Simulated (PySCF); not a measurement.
Ionisation energy of Pu(54+) by level of theory

Pu(54+) [Kr] 4d4 (5D) → Pu(55+) [Kr] 4d3 (4F), as a difference of total energies. Computed with PySCF 2.14 in an uncontracted even-tempered set (18 s from 7.7 bohr⁻², ratio 2.5; 14 p from 10 bohr⁻², ratio 2.5; 8 d from 10 bohr⁻², ratio 2.5; 4 f from 43 bohr⁻², ratio 2.7; 3 g from 64 bohr⁻², ratio 2.7), with scalar relativity by spin-free X2C-1e. Correlated levels: outer shells: [Ar] 3d10 frozen; virtual orbitals above 40 to 60 times the deepest correlated orbital energy dropped. The calculations carry no spin-orbit coupling.

```tsv
method	ionisation energy (eV)
UHF	3258.3
LDA	3259.4
PBE	3259.2
PBE0	3259.5
r2SCAN	3259.2
MP2 (outer shells)	3258.3
SCS-MP2 (outer shells)	3258.0
```

Spin-orbit coupling is strong in these open shells (close to jj coupling). The scalar numbers leave it out and a first-order estimate fails, so it can dominate the gap to the real levels.

Breit and QED terms and the two-electron picture change are absent.

For comparison: 3290 ± 5 eV (theoretical estimate listed by NIST; NIST Atomic Spectra Database, ionization energies).
